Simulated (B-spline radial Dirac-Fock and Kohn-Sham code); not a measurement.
The computed values come from a radial B-spline solver: relativistic Hartree-Fock (Dirac-Fock) wave functions, averaged over the configuration.

**Question.** This computed X-ray form factor belongs to an atom or ion in its tabulated ground configuration. Which?

| sin θ/λ (Å⁻¹) | f₀ |
| --- | --- |
| 0.2 | 12.973 |
| 0.24 | 12.961 |
| 0.35 | 12.917 |
| 0.49 | 12.838 |
| 0.7 | 12.673 |
| 1.71 | 11.281 |
| 2.45 | 9.949 |
| 2.93 | 9.095 |
| 3.5 | 8.168 |

**Answer.** U⁷⁹⁺, with 13 electrons in [Ne] 3s2 3p1. f₀ tends to the number of electrons as s goes to zero, which the first rows give only roughly, and the rate of fall reflects the nuclear charge, 92.

**Question.** This computed X-ray form factor belongs to an atom or ion in its tabulated ground configuration. Which?

| sin θ/λ (Å⁻¹) | f₀ |
| --- | --- |
| 0.5 | 10.940 |
| 0.7 | 10.883 |
| 1 | 10.764 |
| 1.1 | 10.716 |
| 1.4 | 10.549 |
| 2 | 10.122 |
| 4 | 8.250 |
| 5 | 7.289 |
| 6 | 6.399 |

**Answer.** Sg⁹⁵⁺, with 11 electrons in [Ne] 3s1. f₀ tends to the number of electrons as s goes to zero, which the first rows give only roughly, and the rate of fall reflects the nuclear charge, 106.

**Question.** This computed X-ray form factor belongs to an atom or ion in its tabulated ground configuration. Which?

```
sin θ/λ (Å⁻¹)     f₀
         0.06  9.997
         0.07  9.996
         0.25  9.952
         0.32  9.921
         0.41  9.870
         0.67  9.659
         1.08  9.145
         1.76  7.938
         4.66  2.918
```

**Answer.** I⁴³⁺, with 10 electrons in [He] 2s2 2p6. f₀ tends to the number of electrons as s goes to zero, which the first rows give only roughly, and the rate of fall reflects the nuclear charge, 53.

**Question.** This computed X-ray form factor belongs to an atom or ion in its tabulated ground configuration. Which?

```
sin θ/λ (Å⁻¹)      f₀
          0.1  39.915
          0.2  39.663
         0.35  38.982
         0.45  38.340
          0.5  37.968
          1.8  23.453
          2.5  17.682
            3  15.007
            4  11.261
```

**Answer.** Sg⁶⁶⁺, with 40 electrons in [Kr] 4d4. f₀ tends to the number of electrons as s goes to zero, which the first rows give only roughly, and the rate of fall reflects the nuclear charge, 106.
